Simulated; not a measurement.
A structure relaxed at PBE0-D4/def2-TZVP, charge 0, multiplicity 1:

```csv
atom,x (Å),y (Å),z (Å)
Si1,1.7644,-1.2466,0.7265
C2,0.3750,-0.2018,0.1857
C3,-0.5488,0.4882,-0.1768
C4,-1.6416,1.3187,-0.5986
Br5,-2.7843,0.4126,-1.9030
H6,1.2378,-2.4817,1.3567
H7,2.6009,-1.6016,-0.4458
H8,2.5820,-0.4961,1.7113
H9,-2.2926,1.5824,0.2335
H10,-1.2927,2.2260,-1.0895
```

Question: Give its formula and SMILES.

Answer: C3H5BrSi, `[SiH3]C#CCBr`.

Question: Point group (tolerance 0.08 Å, 0.16 Å for H)?

Answer: Cs.

Question: Summarise the bond lengths by kind.

Answer: 1 × C–Si 1.821 Å; 3 × H–Si 1.483 to 1.484 Å; 2 × C–C 1.209 to 1.436 Å; 1 × Br–C 1.957 Å; 2 × C–H 1.089 Å.

Results of the Gaussian-basis code of the program.

Wall time of a run on this molecule (10 atoms): PBE0-D4/def2-TZVP relaxation, 34 s. It ran on 4 threads of Arm Neoverse V1. The host was shared with other jobs. The program was a development build.
